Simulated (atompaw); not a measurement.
Building the PAW (atompaw) potential for Sm (PBE, scalar-relativistic).

* Element: Sm (Z = 62)
* Generator: atompaw 4.2.0.5
* Type: PAW
* Functional: PBE
* Relativity: scalar-relativistic
* Frozen core: [Kr] 4d10
* Valence charge: 16
* Reference configuration: 4f6 5s2 5p6 5d0 6s1 6p0 (charge +1)
* Partial waves: 5s (bound): rc 2.60 bohr; 6s (bound): rc 3.00 bohr; 5p (bound): rc 2.00 bohr; 6p (bound, empty): rc 3.00 bohr; 5d (bound, empty): rc 3.00 bohr; 5d channel at 0.3 Ry: rc 3.00 bohr; 4f (bound): rc 1.75 bohr; 4f channel at 2.1 Ry: rc 1.75 bohr
* Local potential: troulliermartins scheme with l = 4 at 0 Ry, radius 2.65 bohr
* Core correction: smooth core density matched at 2.80 bohr
* Augmentation charge: sinc compensation charge, radius 2.45 bohr; PAW radius 3.00 bohr; waves and projectors: custom rrkj gramschmidtortho

All-electron outer shells of the reference configuration (PBE, scalar-relativistic, ld1.x):

| shell | level (eV) | outermost node (bohr) | outermost maximum (bohr) |
| --- | --- | --- | --- |
| 4p | -253.55 | 0.30 | 0.56 |
| 4d | -134.88 | 0.28 | 0.59 |
| 5s | -49.43 | 0.69 | 1.27 |
| 5p | -29.37 | 0.74 | 1.43 |
| 4f | -8.56 | – | 0.61 |
| 6s | -8.42 | 1.69 | 3.44 |
| 5d | -7.20 | 0.84 | 2.09 |
| 6p | -5.31 | 2.02 | 4.36 |

What the tests gave:

```json
{
  "Cutoffs needed": "45 Ry and 70 Ry (the cutoffs (Ry, on a coarse ladder) from which the occupation-weighted sum of valence levels, in a spherical-Bessel basis at the reference potential, stays within 10 and 1 mRy of its value at 400 Ry)",
  "Ghost test": "no extra level below or beside the all-electron valence levels (s, p, d, f tested) (spherical-Bessel basis up to 400 Ry, 20 bohr box)",
  "Lowest eigenvalue of the overlap operator": "0.09 (p channel)",
  "Overlap eigenvalues printed by atompaw (projector basis)": "0.0189, 0.11, 0.427, 1.6, 6.11, 51.1, 62.7, 126",
  "Share of each valence orbital outside the PAW sphere": "5s 0 %, 6s 76 %, 5p 3 %, 6p 91 %, 5d 37 %, 4f 1 %"
}
```

Generation and tests took about 19 s on one core of a shared server CPU.
